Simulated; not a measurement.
Values are calculated unless marked as measured or tabulated.
Question: The mean radii <r> (bohr) of the occupied orbitals of an atom or ion are listed with their occupations. Level of theory: scalar-relativistic Kohn-Sham, BLYP, spin-polarised, spherical densities, finite nucleus; Fermi nuclear charge, rms radius of each element as measured or else 0.836 A^(1/3) + 0.57 fm (a radial shooting solver on a logarithmic mesh with Libxc functionals).

| orbital | occ. | <r> |
|---|---|---|
| 1s down | 1 | 0.009809 |
| 1s up | 1 | 0.009809 |
| 2s up | 1 | 0.04119 |
| 2s down | 1 | 0.04119 |
| 2p up | 3 | 0.04155 |
| 2p down | 3 | 0.04155 |
| 3s up | 1 | 0.1076 |
| 3s down | 1 | 0.1076 |
| 3p up | 3 | 0.1173 |
| 3p down | 3 | 0.1173 |
| 3d up | 5 | 0.1083 |
| 3d down | 5 | 0.1083 |
| 4s up | 1 | 0.2295 |
| 4s down | 1 | 0.2295 |
| 4p up | 3 | 0.2577 |
| 4p down | 3 | 0.2577 |
| 4d up | 5 | 0.2663 |
| 4d down | 5 | 0.2662 |
| 4f up | 7 | 0.2527 |
| 4f down | 7 | 0.2527 |
| 5s up | 1 | 0.4530 |
| 5s down | 1 | 0.4530 |
| 5p up | 3 | 0.5246 |
| 5p down | 3 | 0.5246 |
| 5d up | 5 | 0.5921 |
| 5d down | 5 | 0.5920 |
| 6s up | 1 | 0.9269 |
| 6s down | 1 | 0.9261 |
| 5f up | 7 | 0.7095 |
| 5f down | 7 | 0.7089 |
| 6p up | 3 | 1.163 |
| 6p down | 3 | 1.162 |
| 6d up | 5 | 1.678 |
| 7s up | 1 | 2.319 |
| 7s down | 1 | 2.336 |
| 6d down | 4 | 1.685 |
| 7d up | 1 | 10.05 |

Name the element and its charge. Open shells, if any, are filled with parallel spins first.

Answer: Z = 112, copernicium, charge 0: Cn in [Rn] 5f14 6d9 7s2 7d1. The 1s radius gives Z: for a bare nucleus <r> = (2 gamma + 1)/(2Z) with gamma = sqrt(1 - (Z/c)^2), 0.009609 bohr for Z = 112, and screening makes it slightly larger (0.009809 here). The occupations add up to 112, and the charge is Z minus that.

The run behind this needed 0.49 s on one thread (processor not recorded).
